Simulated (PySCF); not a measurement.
Several orderings of computed values.

Species are written as SMILES; each is one conformer at its optimised geometry, gas phase, non-relativistic unless stated; the electronic structure was computed with PySCF and density fitting.

Dipoles, sizes and rotational constants follow the conformer. The torsions of the flexible species, by atom-mapped SMILES:
- `[CH3:1][CH2:2][C@H:3]1[CH2:4][P@H:5](=[O:6])[CH2:7]1`: C1–C2–C3–C4 177°
- `[CH3:1][CH2:2][C@@:3]([CH3:4])([F:5])[C:6](=[O:7])[F:8]`: C1–C2–C3–C4 180°, C2–C3–C6–O7 67°
- `[CH3:1][CH2:2][P:3]1(=[O:4])[CH2:5][CH2:6][CH2:7]1`: C1–C2–P3–O4 56°
- `[O:1]=[C:2]([Cl:3])/[C:4](=[CH:5]/[Cl:6])[C:7]([F:8])([F:9])[F:10]`: O1–C2–C4–C5 -1°, C2–C4–C7–F8 62°
- `[CH2:1]=[CH:2][P@:3]([CH3:4])(=[O:5])[CH2:6][CH3:7]`: C1–C2–P3–C4 126°, C2–P3–C6–C7 180°
- `[CH3:1][C:2](=[O:3])[PH:4][CH:5]([CH3:6])[CH3:7]`: C1–C2–P4–C5 138°, C2–P4–C5–C6 -48°
- `[F:1][C:2]([F:3])([F:4])[C:5]([Cl:6])([Cl:7])[Cl:8]`: F1–C2–C5–Cl6 -60°
- `[CH2:1]=[CH:2][C@H:3]([O:4][CH3:5])[CH:6]([F:7])[F:8]`: C1–C2–C3–O4 0°, C2–C3–O4–C5 160°, C2–C3–C6–F7 -163°

The conformers of `CP1CCOCC1` aren't listed.

Question: Rank by HOMO–LUMO gap, lowest first (CAM-B3LYP/def2-SVPD at GFN2-xTB geometries).
A. `CP1CCOCC1`
B. `CC[C@@](C)(F)C(=O)F`
C. `C=C[P@](C)(=O)CC`
D. `FC(/C(C(=O)Cl)=C\Cl)(F)F`
E. `C1CCP1(=O)CC`
F. `Cc1cpc(F)pc1`
G. `CC[C@H]1C[P@H](=O)C1`

Answer: F (7.28 eV), D (8.28 eV), A (9.39 eV), C (9.52 eV), E (9.95 eV), G (10.28 eV), B (10.94 eV).

Question: Give the two extremes of that set in kcal/mol.

Answer: `Cc1cpc(F)pc1`: 168 kcal/mol; `CC[C@@](C)(F)C(=O)F`: 252 kcal/mol.

Question: Rank by smallest rotational constant, highest first (GFN2-xTB).
A. `CC[C@H]1C[P@H](=O)C1`
B. `C(=C\Cl)(/C(Cl)=O)C(F)(F)F`
C. `CC[C@@](C)(F)C(=O)F`
D. `CCP1(=O)CCC1`

Answer: C (1.649 GHz), D (1.527 GHz), A (1.125 GHz), B (0.547 GHz).

Question: Rank by dipole moment, highest first (CAM-B3LYP/def2-SVPD at GFN2-xTB geometries).
A. `CCP1(=O)CCC1`
B. `C=C[P@](C)(=O)CC`
C. `FC(F)(F)C(Cl)(Cl)Cl`
D. `ClC(/C(C(F)(F)F)=C/Cl)=O`
E. `CC1=CP=C(F)P=C1`
F. `CC(=O)PC(C)C`
G. `CC[C@H]1C[P@H](=O)C1`
H. `F[C@@](CC)(C)C(=O)F`

Answer: G (4.72 D), A (4.32 D), B (4.02 D), E (3.54 D), H (2.84 D), F (2.40 D), D (2.03 D), C (0.86 D).

Question: Give the two extremes of that set in atomic units.

Answer: `FC(F)(F)C(Cl)(Cl)Cl`: 0.34 au; `CC[C@H]1C[P@H](=O)C1`: 1.86 au.

Question: Rank by static isotropic polarisability, lowest first (CAM-B3LYP/def2-SVPD at GFN2-xTB geometries).
A. `C(C)(PC(C)C)=O`
B. `CC[C@@](C)(F)C(=O)F`
C. `O=C(Cl)/C(=C/Cl)C(F)(F)F`
D. `FC(F)(C(Cl)(Cl)Cl)F`

Answer: B (63.7 au), D (68.1 au), C (83.0 au), A (89.3 au).

Question: Give the two extremes of that set as polarisability volumes in Å³.

Answer: `CC[C@@](C)(F)C(=O)F`: 9.44 Å³; `CC(=O)PC(C)C`: 13.23 Å³.

Question: Rank by lowest triplet excitation (Tamm–Dancoff), lowest first (TDA CAM-B3LYP/def2-SVPD at GFN2-xTB geometries).
A. `FC(F)(F)C(Cl)(Cl)Cl`
B. `CC[C@H]1C[P@H](=O)C1`
C. `C=C[C@H](OC)C(F)F`
D. `O=C(Cl)/C(=C/Cl)C(F)(F)F`
E. `Cc1cpc(F)pc1`
F. `C=C[P@](C)(=O)CC`
G. `CC[C@@](C)(F)C(=O)F`
H. `C(P1(CCC1)=O)C`

Answer: E (2.86 eV), D (3.42 eV), F (4.42 eV), C (4.52 eV), G (5.41 eV), A (5.89 eV), B (6.85 eV), H (7.02 eV).

Question: Rank by lowest singlet excitation, highest first (TDDFT CAM-B3LYP/def2-SVPD at GFN2-xTB geometries).
A. `C1CP(=O)(CC)C1`
B. `C=C[C@H](OC)C(F)F`
C. `p1cc(C)cpc1F`
D. `CC[C@H]1C[P@H](=O)C1`
E. `CC(=O)PC(C)C`
F. `C=C[P@](C)(=O)CC`
G. `FC(F)(F)/C(C(Cl)=O)=C\Cl`
H. `CC[C@@](C)(F)C(=O)F`

Answer: B (7.36 eV), A (7.25 eV), D (7.12 eV), F (6.28 eV), H (5.98 eV), G (4.46 eV), C (4.11 eV), E (3.97 eV).

Run times: 10 timed runs behind this (TDDFT CAM-B3LYP/def2-SVPD; inputs of 8 to 18 atoms) took 48 s to 2.3 min of wall time each (median 78 s), on one thread of various Arm Neoverse processors (where recorded). Some hosts were shared with other jobs, which can slow a run.
